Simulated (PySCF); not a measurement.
Pr(III) with different ligands

Computed with PySCF 2.14.0, PBE0, def2-SVP on the ligands, density fitting, scalar-relativistic core potentials, no spin-orbit coupling, vacuum. The metal has lcecp-1-SVP with ECP48. Each complex is relaxed within the symmetry of a template of the same shape. Distances are means of the shortest metal–ligand contacts, charges and spins Mulliken's; removal energies are rigid, with the ligand's formal charge and no counterpoise, so too large; for an anion taken off a cation in vacuum most of it is the attraction of opposite charges, and multiply charged cations can part far more cheaply with an electron moved from ligand to metal. lcecp potentials hold a fixed number of 4f electrons in the core, out of states, spins and gaps. Ligands: Cp cyclopentadienyl.

Task: Order these by the energy to remove one first-named ligand, lowest first.
A. Pr(Cp)I2
B. Pr(Cp)F2
C. Pr(Cp)(OCH3)2

Result: C (7.94), B (8.94), A (9.42).

Task: What else do they give?

Result: 
| complex | point group | M–first ligand (Å) | charge on M (e) | dipole (D) | removal of one first-named ligand (eV) | unstable modes (below −25 cm⁻¹) |
| --- | --- | --- | --- | --- | --- | --- |
| Pr(Cp)I2 | C1 | 2.720 | 0.95 | 3.77 | 9.42 | not given |
| Pr(Cp)F2 | C1 | 2.784 | 1.23 | 1.68 | 8.94 | not given |
| Pr(Cp)(OCH3)2 | Cs | 2.806 | 1.19 | 0.58 | 7.94 | not given |

One start shape was tried for each, so a minimum needn't be the lowest isomer.

Cost: 9 timed runs behind this (inputs of 13 to 21 atoms) needed 0.9 s to 6.1 min of wall time each (median 64 s), on 4 threads of various Arm Neoverse and Intel Xeon processors. The hosts were shared with other jobs.
